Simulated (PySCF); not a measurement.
Identify the compound

An unknown has the formula C₄F₆. Its calculated NMR data are:

13C{1H} NMR (computed): δ 123.3 (C, q, J = 330.5 Hz), 72.5 (C, m).

PySCF 2.14 calculation with shieldings: GIAO KT2/pcSseg-2, couplings computed with B3LYP/pcJ-1 and PBE0-D3(BJ)/def2-SVP structure; single conformer, equivalent nuclei averaged, no relativistic terms, no solvent.

References, each an isolated molecule treated in the same way: 13C (σ = 182.28 ppm) against TMS.

Deduce the structure.

## Answers


1. The formula gives 2 degrees of unsaturation (no ring in the answer).
2. 2 carbon signals for 4 carbons: some carbons are equivalent by symmetry or fast rotation.
3. Carbon types of the structure: 4 × C.
4. δC 123.3: CF3 carbon; 3 electronegative neighbours deshield it.
5. δC 72.5: alkyne carbon; sp carbons lie upfield of alkene carbons because the cylindrical π system leaves one tensor component strongly shielded.

Structure: SMILES FC(F)(F)C#CC(F)(F)F.

This is the structure that produced the data.

C–F couplings over four or more bonds (about 3 Hz to the para carbon of a fluoroarene) are left out. Common functionals overestimate the size of one-bond C–F couplings by tens of Hz; these are unscaled. Shifts are as computed. Against solution values, carbons near 30 ppm lie about +3 ppm off and those near 130 ppm about -1 ppm. Of 1211 compounds with measured shifts, 218 miss one by over three times the rms of a fit or turn the order of signals round; such compounds aren't used in these exercises.

Wall time of the runs with 10 atoms in the input: B3LYP/pcJ-1 indirect spin-spin coupling, 70 s; KT2/pcSseg-2 NMR shielding, 87 s. They ran on one thread (processor not recorded). Each time covers all that its run computed.
